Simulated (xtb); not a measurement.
BaCl2 (SMILES [Cl][Ba][Cl]), singlet, at a GFN2-xTB geometry (such geometries of metal compounds can be far from the true shape).

xtb was given this input:
```
$ xtb mol.xyz --gfn 2 --json

# file mol.xyz
3

Ba     0.29970232     0.35674088     0.39460706
Cl     0.97266002    -0.25073526    -2.06809506
Cl    -1.95991471    -0.92441117     0.76821298
```

Q: What does this run give for the total energy, dipole moment, HOMO-LUMO gap?

A: 
| Property | Result |
|---|---|
| total energy | -9.6658 Eh |
| dipole moment | 5.27 D |
| HOMO-LUMO gap | 1.72 eV |
